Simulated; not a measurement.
Fe II, 25 electrons, occupied as [Ar] 3d4 4s1 4d2 (not the ground configuration).

All-electron calculation, Dirac Kohn-Sham, BLYP, spin-unpolarised, spherical densities, finite nucleus; open shells fill j = l - 1/2 first; Fermi nuclear charge, rms radius 3.7377 fm. Program: a radial shooting solver on a logarithmic mesh with Libxc functionals.

Energy parts (eV):
part                      energy
total                 -34583.042
kinetic                35069.425
electron-nucleus      -82057.903
Hartree                13897.111
exchange-correlation   -1491.675

Orbitals (lengths in bohr, moments of r in powers of bohr):
orbital  occ.  eigenvalue (eV)      <r>  small-component weight
1s1/2       2        -7031.700  0.05845                8.75e-03
2s1/2       2        -852.8432   0.2668                1.60e-03
2p1/2       2        -740.0488   0.2335                1.59e-03
2p3/2       4        -727.5640   0.2365                1.57e-03
3s1/2       2        -124.2707   0.7971                3.62e-04
3p1/2       2         -91.0236   0.8278                3.25e-04
3p3/2       4         -89.3897   0.8362                3.20e-04
3d3/2       4         -35.8957   0.9444                2.30e-04
3d5/2       0         -35.7025   0.9476                2.29e-04
4s1/2       1         -20.7915    2.282                6.16e-05
4d3/2       2          -5.4529    4.199                2.12e-05
4d5/2       0          -5.4414    4.207                2.12e-05

The highest occupied level is 4d3/2 at -5.453 eV. The configuration is held as typed, so some empty levels lie below it. The electron density at the nucleus is 1.511e+04 e/bohr^3. The density falls to 0.001 e/bohr^3 at r = 5.19 bohr.

The run behind this took 0.11 s of wall time on one thread (processor not recorded).
